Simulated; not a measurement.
Reactions of FGeH6NO2Si (`[OH][GeH2][NH][SiH](O)F`).

Isolated molecules relaxed with PBE0-D4/def2-TZVP; ΔE leaves out vibrations. CBS: MP2 limit from def2 TZ/QZ plus the TZ coupled-cluster correction, frozen cores. This one scheme is used for every species. Functionals use def2-TZVPP. Open shells (•) are unrestricted, without spin–orbit coupling. def2 core potentials past Kr. For Ge, I outer-core shells are correlated without core-valence functions, which leaves a few kJ/mol of doubt a bond. Scalar relativity is left out up to krypton. One conformer a species, not always the lowest.

| reaction | CCSD(T)/CBS(def2) (kcal/mol) |
| --- | --- |
| `[OH][GeH2][NH][SiH](O)F` + `CC#C[SiH3]` → `CC#[C][GeH2][OH]` + `O[SiH](F)N[SiH3]` | ? |
| `[OH][GeH2][NH][SiH](O)F` → `[NH][GeH2][OH]`• + `O[SiH]F`• | ? |
| `[OH][GeH2][NH][SiH](O)F` + `[OH][Al]([OH])[Cl]` → `[OH][GeH2][NH][SiH](O)Cl` + `[OH][Al]([OH])[F]` | 7.0 |
| `[OH][GeH2][NH][SiH](O)F` + `CN[SiH2]O` → `O[SiH2]N[SiH](O)F` + `C[NH][GeH2][OH]` | 2.6 |
| `[OH][GeH2][NH][SiH](O)F` + H₂O → `[OH][GeH2][NH][SiH](O)O` + H–F | 10.5 |
| `[OH][GeH2][NH][SiH](O)F` → `[NH2][GeH2][OH]` + `O[Si]F` | ? |
| `[OH][GeH2][NH][SiH](O)F` + NH₃ → `[NH2][GeH2][OH]` + `N[SiH](O)F` | 6.9 |
| `[OH][GeH2][NH][SiH](O)F` + HI → `[OH][GeH2][I]` + `N[SiH](O)F` | -12.6 |
| `[OH][GeH2][NH][SiH](O)F` + `CC[SiH](O)O` → `CC[SiH](O)F` + `[OH][GeH2][NH][SiH](O)O` | 0.0 |
| `[OH][GeH2][NH][SiH](O)F` + `[SiH3]S` → `[OH][GeH2][SiH2]S` + `N[SiH](O)F` | 5.3 |

Q: Fill in the missing values. (Estimate.)

A: The calculation gave: `[OH][GeH2][NH][SiH](O)F` + `CC#C[SiH3]` → `CC#[C][GeH2][OH]` + `O[SiH](F)N[SiH3]`: +0.1 kcal/mol; `[OH][GeH2][NH][SiH](O)F` → `[NH][GeH2][OH]`• + `O[SiH]F`•: +128.2 kcal/mol; `[OH][GeH2][NH][SiH](O)F` → `[NH2][GeH2][OH]` + `O[Si]F`: +57.5 kcal/mol.

Largest T1 diagnostic: 0.015, for `O[Si]F`.

Wall times of runs on species here (2 to 13 atoms): PBE0-D4/def2-TZVPP single point (25 runs), 0.15 to 14 s each on 2 to 4 threads, plus one NVIDIA H100 GPU for 4 of the runs; PBE0-D4/def2-TZVP vibrational analysis (17 runs), 0.8 s to 3.3 min each on 2 to 4 threads. They ran on various AMD EPYC and Arm Neoverse processors (where recorded). Some hosts and some GPUs were shared, so the times are rough. The program was a development build.
